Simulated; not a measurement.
Species: Mg+. Configuration: [Ne] 3s1.

Calculated with a radial shooting solver on a logarithmic mesh with Libxc functionals: scalar-relativistic Kohn-Sham, LDA (Slater exchange, VWN5 correlation), spin-polarised, spherical densities, finite nucleus; open shells are filled with parallel spins first; Fermi nuclear charge, rms radius 3.057 fm.

Energy parts (hartree):
part                      energy
total                 -199.17610
kinetic                199.18444
electron-nucleus      -475.12162
Hartree                 92.06582
exchange-correlation   -15.30474

Orbitals (lengths in bohr, moments of r in powers of bohr; <r^-3> diverges for s and p1/2; r(max) is where P^2 peaks; r(90%) holds 90 % of the orbital's charge):
| orbital | occ. | eigenvalue (hartree) | r(90%) | r(max) | <r^-3> | <r^4> |
|---|---|---|---|---|---|---|
| 1s up | 1 | -46.40036 | 0.234 | 0.08538 | - | 0.001394 |
| 1s down | 1 | -46.39693 | 0.234 | 0.08539 | - | 0.001394 |
| 2s up | 1 | -3.24830 | 1.12 | 0.5483 | - | 0.6719 |
| 2s down | 1 | -3.24341 | 1.11 | 0.5483 | - | 0.6640 |
| 2p up | 3 | -2.05114 | 1.18 | 0.4770 | 25.64 | 0.8937 |
| 2p down | 3 | -2.04544 | 1.17 | 0.4769 | 25.72 | 0.8682 |
| 3s up | 1 | -0.44106 | 4.14 | 2.331 | - | 123.1 |
| 3s down | 0 | -0.38906 | 4.30 | 2.337 | - | 143.0 |
| 3p up | 0 | -0.27735 | 5.14 | 2.851 | 1.320 | 290.9 |
| 3p down | 0 | -0.23403 | 5.57 | 2.979 | 1.134 | 400.3 |
| 3d up | 0 | -0.11016 | 8.15 | 4.282 | 0.02600 | 1859 |
| 3d down | 0 | -0.09052 | 9.60 | 5.097 | 0.01666 | 3549 |
| 4s up | 0 | -0.12172 | 10.0 | 6.287 | - | 4284 |
| 4s down | 0 | -0.11322 | 10.5 | 6.623 | - | 5262 |

The highest occupied level is 3s up at -12.002 eV. The density falls to 0.001 e/bohr^3 at r = 3.79 bohr. The spin density at the nucleus is 2.437 e/bohr^3 (1s 0.040, 2s -0.040, 3s 2.437). The electron density at the nucleus is 1150 e/bohr^3 (large components only).

Timing: the calculation behind this took 1.5 s of wall time on one thread (processor not recorded).
